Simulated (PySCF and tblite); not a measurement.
Computed ¹H and ¹³C shifts (ppm) of 5 molecules with 7 carbons each, averaged over conformers at 298.15 K: GIAO PBE0/pcSseg-1 (IEF-PCM, chloroform) on GFN2-xTB geometries, unscaled, against TMS (¹H), TMS (¹³C) at the same level; H on other atoms than carbon is left out (PySCF, tblite).

P. ¹H: 8.24 (1H), 8.23 (1H), 7.49 (1H), 7.13 (1H), 3.16 (6H) ¹³C: 149.4 (1C), 142.3 (1C), 138.0 (1C), 130.1 (1C), 122.7 (1C), 42.3 (2C)
Q. ¹H: 7.56 (2H), 6.93 (1H), 6.82 (2H), 2.99 (3H) ¹³C: 155.4 (1C), 135.7 (2C), 121.1 (1C), 116.0 (2C), 32.2 (1C)
R. ¹H: 8.17 (2H), 1.88 (2H), 1.63 (6H), 0.79 (3H) ¹³C: 146.8 (2C), 57.4 (1C), 41.3 (1C), 30.4 (2C), 10.2 (1C)
S. ¹H: 6.93 (1H), 5.82 (1H), 2.60 (1H), 2.59 (2H), 2.43 (1H), 2.28 (2H), 1.36 (2H) ¹³C: 150.2 (1C), 132.0 (1C), 40.1 (1C), 36.3 (2C), 35.9 (1C), 35.0 (1C)
T. ¹H: 8.87 (1H), 8.13 (1H), 7.64 (1H), 7.46 (1H), 2.99 (2H), 1.34 (3H) ¹³C: 170.6 (1C), 155.9 (1C), 144.1 (1C), 129.1 (1C), 127.1 (1C), 36.7 (1C), 17.8 (1C)

The molecules:
1. C7H9N, SMILES CCc1ccccn1
2. C₇H₉N, SMILES CNc1ccccc1
3. C₇H₁₀, SMILES C1=C[C@H]2C[C@@H](C1)C2
4. C₇H₁₀N₂, SMILES CN(C)c1cccnc1
5. C7H13N3, SMILES CCC(C)(C)n1cnnc1

(1) Which spectrum belongs to which molecule?

Unscaled shifts at such levels can be off by 15 ppm or more for ¹³C and 0.8 ppm for ¹H.

For scale, the study of CCc1ccccn1 took 120 s on 1 thread of Arm Neoverse V1 (shared host) (rough), launched as `OMP_NUM_THREADS=1 python ens_run.py task.json out`.

## Answers

(1) P is 4; Q is 2; R is 5; S is 3; T is 1.

Assigned:
1. [CH3:1][CH2:2][c:3]1[cH:4][cH:5][cH:6][cH:7][n:8]1: ¹³C: 170.6 (C3), 155.9 (C7), 144.1 (C5), 129.1 (C4), 127.1 (C6), 36.7 (C2), 17.8 (C1) ppm.
2. [CH3:1][NH:2][c:3]1[cH:4][cH:5][cH:6][cH:7][cH:8]1: ¹³C: 155.4 (C3), 135.7 (C5/C7), 121.1 (C6), 116.0 (C4/C8), 32.2 (C1) ppm.
3. [CH:1]1=[CH:2][C@H:3]2[CH2:4][C@@H:5]([CH2:6]1)[CH2:7]2: ¹³C: 150.2 (C2), 132.0 (C1), 40.1 (C6), 36.3 (C4/C7), 35.9 (C5), 35.0 (C3) ppm.
4. [CH3:1][N:2]([CH3:3])[c:4]1[cH:5][cH:6][cH:7][n:8][cH:9]1: ¹³C: 149.4 (C4), 142.3 (C7), 138.0 (C9), 130.1 (C6), 122.7 (C5), 42.3 (C1/C3) ppm.
5. [CH3:1][CH2:2][C:3]([CH3:4])([CH3:5])[n:6]1[cH:7][n:8][n:9][cH:10]1: ¹³C: 146.8 (C7/C10), 57.4 (C3), 41.3 (C2), 30.4 (C4/C5), 10.2 (C1) ppm.
